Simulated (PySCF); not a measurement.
Gas-phase reaction: In2O + 6 C4H8 (isobutene) = 2 In(CH3)3 + 4 C4H6 (cyclic) + C2H5OH

Method: PySCF energies plus ideal-gas RRHO corrections (1 bar). † marks an energy on the PBE0/def2-TZVP geometry and frequencies. MP2 freezes the core. All species are closed-shell singlets. In: scalar-relativistic def2 core potential, no spin-orbit coupling. MP2 isn't extrapolated to the basis-set limit.

MP2/def2-TZVPP† gives ΔH°(298 K) = 680 kJ.

Problem. What do ωB97X-V/def2-TZVP†, MP2/def2-SVP†, r2SCAN/def2-TZVP† give?

Solution. ωB97X-V/def2-TZVP†: 658 kJ; MP2/def2-SVP†: 725 kJ; r2SCAN/def2-TZVP†: 716 kJ. For scale, ΔH°(298 K) is 680 kJ at this level, 675 kJ at ωB97M-V/def2-TZVP†, and runs from 656 to 793 kJ over the 15 levels computed.
